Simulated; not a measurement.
Reaction (formal exchange of groups at a B–Si bond): `CB(C)[SiH3]` + `C#C` → `C#CB(C)C` + SiH₄

Gas-phase electronic energies from the program, PBE0-D4/def2-TZVP geometries. CCSD(T)/CBS adds triple-zeta CCSD(T) − MP2 to the extrapolated MP2 energy (def2 sets, frozen cores). This one scheme is used for every species. Functionals use def2-TZVPP. B3LYP here is the variant with VWN-RPA as its local correlation; programs differ in this.

`CB(C)[SiH3]`:

Z-matrix (Å, degrees):
```
C
B 1 1.561
H 1 1.092 2 115.9
H 1 1.103 2 104.3 3 115.7
H 1 1.094 2 114.1 3 -129.1
C 2 1.560 1 120.7 3 153.1
Si 2 2.032 1 118.6 3 -25.5
H 6 1.094 2 114.5 1 17.0
H 6 1.093 2 114.8 1 145.5
H 6 1.103 2 105.1 1 -99.5
H 7 1.491 2 114.5 1 -162.0
H 7 1.493 2 111.8 1 -38.9
H 7 1.495 2 108.5 1 78.3
```

`C#C`:

Cartesian coordinates in Å:
```
C -0.330 0.486 0.116
C 0.330 -0.486 -0.116
H -0.916 1.351 0.321
H 0.916 -1.351 -0.321
```

`C#CB(C)C`:

```xyz
12

C     0.660   -1.897    1.755
C     0.360   -1.038    0.960
B    -0.017    0.047   -0.044
C    -0.213    1.514    0.459
C    -0.197   -0.337   -1.550
H     0.924   -2.654    2.456
H    -0.851    2.114   -0.195
H     0.782    1.982    0.435
H    -0.560    1.591    1.491
H    -1.251   -0.629   -1.670
H     0.396   -1.196   -1.868
H    -0.033    0.503   -2.230
```

SiH₄:

```xyz
5

Si    0.000    0.000    0.000
H     0.917    1.164    0.097
H     0.570   -1.002   -0.935
H    -1.322    0.451   -0.503
H    -0.165   -0.613    1.342
```

(1) Is it downhill or uphill in electronic energy at CCSD(T)/CBS, and by how much? (Estimate.)

(2) What do these levels give: revPBE-D4, BLYP-D4, PBE0-D4, r2SCANh-D4, ωB97X-V, PBE, BLYP, B3LYP, BHLYP, SCS-MP2/def2-TZVPP, CCSD(T)/def2-TZVPP, SCS-MP2/def2-QZVPP? (Best estimate.)

(3) What do rigid-rotor, harmonic-oscillator terms from PBE0-D4/def2-TZVP frequencies (298.15 K, 1 bar) make of the CCSD(T)/CBS value? (Best estimate.)

Largest T1 diagnostic among the species: 0.013.

Results:

(1) The program gave: Downhill: ΔE = -0.81 eV.

(2) The calculation gave: revPBE-D4 -0.79, BLYP-D4 -0.86, PBE0-D4 -0.80, r2SCANh-D4 -0.85, ωB97X-V -0.81, PBE -0.80, BLYP -0.89, B3LYP -0.89, BHLYP -0.91, SCS-MP2/def2-TZVPP -0.90, CCSD(T)/def2-TZVPP -0.83, SCS-MP2/def2-QZVPP -0.89 eV.

(3) The calculation gave: ΔZPE = -0.02 eV, ΔH = -0.84 eV, ΔS = -17 J/(mol·K), ΔG = -0.79 eV. Modes under 50 cm⁻¹ make the entropy rough.

In def2-TZVPP, CCSD(T) changes the Hartree–Fock value by +0.12 eV (the triples alone add +0.00 eV) and MP2 changes it by +0.05 eV. At CCSD(T), def2-SVP lies −0.05 eV from the extrapolated value and def2-TZVPP −0.02 eV. Leaving LDA and LC-ωPBE aside and taking each functional with its dispersion term where it has one, the values, not all of them listed here, spread over 0.11 eV, from B2PLYP to PBE-D4.

Wall times of runs on species here (4 to 13 atoms): BLYP-D4/def2-TZVPP single point (4 runs), 0.35 to 3 s each on 2 to 4 threads; revPBE-D4/def2-TZVPP single point (4 runs), 0.3 to 2.8 s each on 2 to 4 threads; CCSD(T)/def2-SVP single point (4 runs), 0.15 to 7.5 s each on 2 to 4 threads; CCSD(T)/def2-QZVPP single point (2 runs), 10 to 12 s each on 2 threads; MP2/def2-QZVPP single point (2 runs), 18 to 32 s each on 4 threads; PBE0-D4/def2-TZVP vibrational analysis (4 runs), 6 s to 3.7 min each on 2 to 4 threads. The processor was Arm Neoverse V2 (where recorded). Some hosts were shared, and the program was a development build.
